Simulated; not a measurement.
input.yaml

```yaml
crystal:
  periodic: [false, false, false]
  atoms:
    - { symbol: Ta, position_ang: [0.0, 0.0, 0.0] }
    - { symbol: O, position_ang: [2.37, 0.0, 0.0] }
    - { symbol: H, position_ang: [2.7071, -0.5308, 0.7903] }
    - { symbol: F, position_ang: [0.0, 0.0, 1.93] }
    - { symbol: F, position_ang: [0.0, 0.0, -1.93] }
    - { symbol: F, position_ang: [-0.965, 1.6714, 0.0] }
    - { symbol: F, position_ang: [-0.965, -1.6714, 0.0] }
    - { symbol: O, position_ang: [0.7315, -1.8635, 1.1725] }
    - { symbol: Si, position_ang: [0.0634, -3.4003, 1.0536] }
    - { symbol: H, position_ang: [0.9318, -4.2477, 0.2415] }
    - { symbol: H, position_ang: [-0.0701, -3.9782, 2.3876] }
    - { symbol: H, position_ang: [-1.2529, -3.3124, 0.428] }
    - { symbol: H, position_ang: [1.9177, -1.1522, 0.725] }
basis:
  gaussian: { orbitals: def2-SVP }
hamiltonian:
  xc: pbe
relax:
  f_tol: 0.15
  max_steps: 25
  restrain:
    - { distance: [0, 7], at: 3.22, k: 30.0 }
    - { distance: [12, 1], at: 2.21, k: 30.0 }
    - { distance: [0, 1], at: 2.02, k: 30.0 }
    - { distance: [12, 7], at: 1.01, k: 30.0 }
output:
  orbitals: {}
```

Run as:

```bash
$ dft run input.yaml --threads 4 --pin off --max-ram 5120MiB --backend cpu --events-out ev --progress --plain --runs-dir out
```

Hardware: 4 threads of Arm Neoverse V2, with other jobs on the host.

Question: Roughly how long does this run take, and how much memory?

Answer: 49 s, with a peak of 0.25 GiB, for 17 ionic steps.
